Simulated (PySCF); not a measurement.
Several species in one continuum solvent.

All values: PBE0/pcSseg-1 (PySCF, non-relativistic), each on one gas-phase PBE0-D3(BJ)/def2-SVP geometry that isn't relaxed in the solvent. The solvent is an IEF-PCM continuum (cavity from Bondi-type radii × 1.2). Specific hydrogen bonds and non-electrostatic terms are outside this model.

Problem. Order them by E(solvent) − E(gas) in chloroform (ε = 4.711), most negative first (kcal/mol).
A. `[OH:1][c:2]1[cH:3][cH:4][cH:5][n:6][cH:7]1` with H–O1–C2–C3 180°
B. `[CH3:1][CH2:2][PH:3][CH:4]1[CH2:5][CH2:6]1` with C1–C2–P3–C4 168°, C2–P3–C4–C5 -64°
C. `[CH3:1][CH2:2][CH2:3][C@H:4]([CH3:5])[CH2:6][CH3:7]` with C1–C2–C3–C4 -176°, C2–C3–C4–C5 -64°, C3–C4–C6–C7 -171°
D. `CC#C[C@@H]1CC12C=CC=C2`

Solution. A (-5.7), D (-3.9), B (-2.0), C (-0.5).

```
                SMILES  charge  ΔE (kcal/mol)  polarisation term (kcal/mol)  HOMO shift (eV)  dipole gas (D)  dipole solvent (D)  atoms
             Oc1cccnc1       0           -5.7                          -6.3            +0.03            1.36                1.75     12
CC#C[C@@H]1CC12C=CC=C2       0           -3.9                          -4.2            -0.12            1.05                1.30     20
              CCPC1CC1       0           -2.0                          -2.2            -0.06            1.40                1.75     17
         CCC[C@H](C)CC       0           -0.5                          -0.5            +0.10            0.07                0.08     23
```

The polarisation term is half the interaction of the solute with the induced surface charges.

Run times: 8 timed runs behind this (PBE0/pcSseg-1 NMR shielding; inputs of 12 to 23 atoms) needed 13 to 90 s of wall time each (median 49 s), on one thread of Arm Neoverse N1 or Intel Xeon Platinum 8488C (where recorded). Some hosts were shared with other jobs.
